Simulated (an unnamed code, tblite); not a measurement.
Removing and adding an electron: Cu(ox)(H2O)2 (C2H4CuO6). The state is a doublet with charge 0. Geometry: PBE-D4/def2-SVP. The unnamed code, gas phase; energy differences of separate SCF runs; the oxidised species is a triplet (the singlet lies 0.39 eV higher at PBE0-D4/def2-TZVP); the reduced species is a singlet (the triplet lies 2.60 eV higher at PBE0-D4/def2-TZVP).

```xyz
13

Cu    0.8390    0.0463   -0.8452
O    -1.1631   -0.7711   -0.4754
C    -1.4455   -0.7731    0.7583
O    -2.0298   -1.5138    1.5237
C    -0.7869    0.6496    1.4908
O    -1.5875    1.3149    2.1174
O     0.4424    0.7317    1.2015
O     1.4014    2.0135   -0.8638
H     1.1694    2.0740    0.1005
H     0.7568    2.5993   -1.3061
O     0.9607   -1.8835   -1.5148
H     0.0032   -2.0098   -1.2812
H     1.4400   -2.4780   -0.9057
```

The xTB rows come from tblite. HOMO above LUMO, or a gap near zero within one spin, warns that the state may not be the lowest or that an electron is smeared out. No other spin state of charge 0 was run. The order of the spin states hangs on the level: the singlet lies 0.21 eV below the triplet at PBE-D4/def2-TZVP, but 0.39 eV above it at PBE0-D4/def2-TZVP. The singlet is doubtful at PBE0-D4/def2-TZVP (restricted singlet with a triplet 0.39 eV lower at the same geometry).

```json
{"level": "GFN1-xTB", "−HOMO (eV)": "–", "vertical IE (eV)": "14.29", "−LUMO (eV)": "–", "vertical EA (eV)": "7.80", "HOMO–LUMO gap (eV)": "–", "IE − EA (eV)": "6.49", "remarks": "–"}
{"level": "GFN2-xTB", "−HOMO (eV)": "–", "vertical IE (eV)": "14.32", "−LUMO (eV)": "–", "vertical EA (eV)": "6.62", "HOMO–LUMO gap (eV)": "–", "IE − EA (eV)": "7.70", "remarks": "–"}
{"level": "LDA (SPW92)/def2-TZVP", "−HOMO (eV)": "5.62", "vertical IE (eV)": "–", "−LUMO (eV)": "5.31", "vertical EA (eV)": "2.41", "HOMO–LUMO gap (eV)": "0.31", "IE − EA (eV)": "–", "remarks": "HOMO above zero (-1 singlet)"}
{"level": "PBE-D4/def2-TZVP", "−HOMO (eV)": "5.30", "vertical IE (eV)": "8.66", "−LUMO (eV)": "4.93", "vertical EA (eV)": "2.11", "HOMO–LUMO gap (eV)": "0.37", "IE − EA (eV)": "6.56", "remarks": "HOMO above zero (-1 singlet), gap within one spin near zero (+1 triplet), lower spin may lie lower (+1 triplet)"}
{"level": "PBE0-D4/def2-TZVP", "−HOMO (eV)": "6.69", "vertical IE (eV)": "8.90", "−LUMO (eV)": "4.46", "vertical EA (eV)": "2.46", "HOMO–LUMO gap (eV)": "2.23", "IE − EA (eV)": "6.43", "remarks": "–"}
```

Run but left out: LDA (SPW92)/def2-TZVP (charge +1 triplet: an occupied level 0.14 eV above an empty one).   A HOMO above zero means that the electron is unbound at that level or that self-interaction error raises the level; the energy of removing that electron tells which. HOMO and LUMO are the levels of the spin that leaves or enters (xTB has no such levels and no spin-polarisation term). Other spin states of the ions may lie lower, which would lower the ionisation energy or raise the affinity. Raw xTB energy differences between charge states are shifted by several eV; the methods need an empirical correction for them. Sets without diffuse functions give affinities that are too small.

Run times (inputs of 13 atoms; wall time) on AMD EPYC 9R45, for example: PBE-D4/def2-TZVP single point in the unnamed code (3 runs), 1.6 to 7 s each on 4 threads; PBE0-D4/def2-TZVP single point in the unnamed code (3 runs), 2.9 to 20 s each on 4 threads. The times give a sense of scale, and aren't a controlled comparison. The hosts were shared with other jobs. The unnamed code was a development build.
